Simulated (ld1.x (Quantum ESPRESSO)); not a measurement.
# einsteinium TM: all-electron and pseudo phase curves

ld1.x (Quantum ESPRESSO) 7.5 input, shortened:

```
&input
   title='Es', zed=99., rel=1, dft='PBESOL', iswitch=3,
   config='[Rn] 5f10 6d1 7s2 7p0'
 /
 &inputp
   pseudotype=2, tm=.true., lloc=0,
   nlcc=.true., new_core_ps=.true., rcore=0.85
 /
4
6P  2  1   6.00   0.00  1.85  1.85  0.0
6D  3  2   1.00   0.00  2.10  2.10  0.0
5F  4  3  10.00   0.00  1.15  1.15  0.0
6S  1  0   2.00   0.00  1.40  1.40  0.0
 &test
   configts(1)='5f10 6s2 6p6 6d1 7s2 7p0'
 /
```

Occupied shells without a wave of their own: 7s. They enter only through the test configuration that unscreens the potential, and ld1.x also counts them in the model core charge.

The phase is arctan(r·u′/u) with u = r·R(r), unwrapped; energies in Ry, scanned from -7 to 5 Ry. A pole is an energy at which the radial function vanishes at the test radius. The pseudo phase is shifted by a multiple of π to meet the all-electron one at the reference energy, and phase errors are pseudo minus all-electron; the curves can meet again beyond the range given. Levels narrower than the energy grid can be missing from the lists of poles.

```csv
channel,radius (bohr),reference energy (Ry),"poles, all-electron","poles, pseudo",unbroken range about the reference energy with phases within 0.05 rad,phase error 1 Ry above the reference energy (rad)
s,2.31,-4.58,-4.34,-4.34,below 0.3,-0.000
p,2.31,-2.04,-1.23,-1.24,below 2.1,-0.001
d,2.31,-0.13,2.35,2.27,below 4.5,-0.004
f,2.31,-0.66,-0.48,-0.48,below 2.5,+0.002
```

ld1.x takes every shell without a wave as core, so the model core holds the 7s electrons as well and exchange and correlation see them twice. This cancels in the reference configuration, but the file is broken for other ones, and its errors say nothing about a proper core correction.

Phases in the f channel:

```json
{"E (Ry)": "-7.00", "all-electron": "1.415", "pseudo": "1.415"}
{"E (Ry)": "-6.48", "all-electron": "1.409", "pseudo": "1.409"}
{"E (Ry)": "-5.96", "all-electron": "1.403", "pseudo": "1.403"}
{"E (Ry)": "-5.44", "all-electron": "1.395", "pseudo": "1.395"}
{"E (Ry)": "-4.92", "all-electron": "1.387", "pseudo": "1.387"}
{"E (Ry)": "-4.40", "all-electron": "1.378", "pseudo": "1.378"}
{"E (Ry)": "-3.88", "all-electron": "1.366", "pseudo": "1.366"}
{"E (Ry)": "-3.36", "all-electron": "1.352", "pseudo": "1.352"}
{"E (Ry)": "-2.84", "all-electron": "1.334", "pseudo": "1.334"}
{"E (Ry)": "-2.32", "all-electron": "1.309", "pseudo": "1.309"}
{"E (Ry)": "-1.80", "all-electron": "1.268", "pseudo": "1.268"}
{"E (Ry)": "-1.28", "all-electron": "1.169", "pseudo": "1.170"}
{"E (Ry)": "-0.76", "all-electron": "-0.429", "pseudo": "-0.428"}
{"E (Ry)": "-0.24", "all-electron": "-1.706", "pseudo": "-1.705"}
{"E (Ry)": "0.28", "all-electron": "-1.819", "pseudo": "-1.817"}
{"E (Ry)": "0.80", "all-electron": "-1.897", "pseudo": "-1.895"}
{"E (Ry)": "1.32", "all-electron": "-1.992", "pseudo": "-1.986"}
{"E (Ry)": "1.84", "all-electron": "-2.142", "pseudo": "-2.129"}
{"E (Ry)": "2.36", "all-electron": "-2.438", "pseudo": "-2.400"}
{"E (Ry)": "2.88", "all-electron": "-3.078", "pseudo": "-2.983"}
{"E (Ry)": "3.40", "all-electron": "-3.849", "pseudo": "-3.760"}
{"E (Ry)": "3.92", "all-electron": "-4.246", "pseudo": "-4.196"}
{"E (Ry)": "4.44", "all-electron": "-4.432", "pseudo": "-4.400"}
{"E (Ry)": "4.96", "all-electron": "-4.535", "pseudo": "-4.511"}
```

The calculation behind this took 2.7 s of wall time on one thread (processor not recorded).
